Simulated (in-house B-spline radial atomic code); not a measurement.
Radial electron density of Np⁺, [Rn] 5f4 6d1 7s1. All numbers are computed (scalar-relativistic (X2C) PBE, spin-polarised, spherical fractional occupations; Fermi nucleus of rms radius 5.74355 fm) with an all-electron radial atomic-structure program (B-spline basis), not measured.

One-electron X2C: radii and densities carry no picture-change correction, so inner-shell <1/r> comes out high (for 1s by about 2 % at Z = 33, 5 % at 54, 10 % at 75, 30 % at 118) and <r> low.

Columns: r (bohr), 4πr²n(r) (electrons per bohr), bar.

```
0.000215    6.783 ##
0.000272    9.088 ##
0.000343    12.02 ###
0.000434    15.85 ####
0.000548     20.7 #####
0.000693    26.88 #######
0.000875    34.58 ########
 0.00111    44.29 ###########
  0.0014    55.74 ##############
 0.00176    68.97 #################
 0.00223    84.46 #####################
 0.00282    100.9 #########################
 0.00356    117.2 #############################
  0.0045    131.5 ################################
 0.00568    141.4 ##################################
 0.00718    144.7 ###################################
 0.00907    140.3 ##################################
  0.0115    129.9 ################################
  0.0145    119.9 #############################
  0.0183    118.6 #############################
  0.0231    132.6 ################################
  0.0292    158.9 #######################################
  0.0369    180.8 ############################################
  0.0466    179.3 ############################################
  0.0589    156.6 ######################################
  0.0745    143.6 ###################################
  0.0941    161.2 #######################################
   0.119    176.3 ###########################################
    0.15    148.4 ####################################
    0.19    110.7 ###########################
    0.24    116.7 ############################
   0.303    126.3 ###############################
   0.383     91.6 ######################
   0.484    52.37 #############
   0.611    41.39 ##########
   0.772    35.09 #########
   0.976     22.8 ######
    1.23    14.49 ####
    1.56    10.01 ##
    1.97    5.949 #
    2.49    2.785 #
    3.14    1.239 
    3.97   0.5586 
    5.02   0.2035 
    6.34    0.048 
    8.01 0.005989 
    10.1 0.0003363 
    12.8 6.351e-06
```

On this grid the curve has 4 maxima, near 0.00718, 0.0369, 0.119, 0.303 bohr.

The 6d up radial function P(r) = rR(r), positive near the nucleus:

```json
{"r (bohr)": "0.00568", "P": "0.0007975"}
{"r (bohr)": "0.00907", "P": "0.002589"}
{"r (bohr)": "0.0145", "P": "0.008077"}
{"r (bohr)": "0.0231", "P": "0.02304"}
{"r (bohr)": "0.0369", "P": "0.05727"}
{"r (bohr)": "0.0589", "P": "0.1104"}
{"r (bohr)": "0.0941", "P": "0.1295"}
{"r (bohr)": "0.15", "P": "0.008559"}
{"r (bohr)": "0.24", "P": "-0.1767"}
{"r (bohr)": "0.383", "P": "-0.04693"}
{"r (bohr)": "0.611", "P": "0.2747"}
{"r (bohr)": "0.976", "P": "0.08114"}
{"r (bohr)": "1.56", "P": "-0.4635"}
{"r (bohr)": "2.49", "P": "-0.641"}
{"r (bohr)": "3.97", "P": "-0.4005"}
{"r (bohr)": "6.34", "P": "-0.1133"}
{"r (bohr)": "10.1", "P": "-0.01005"}
```

Timing: the run behind this took 0.55 s on one thread (processor not recorded).
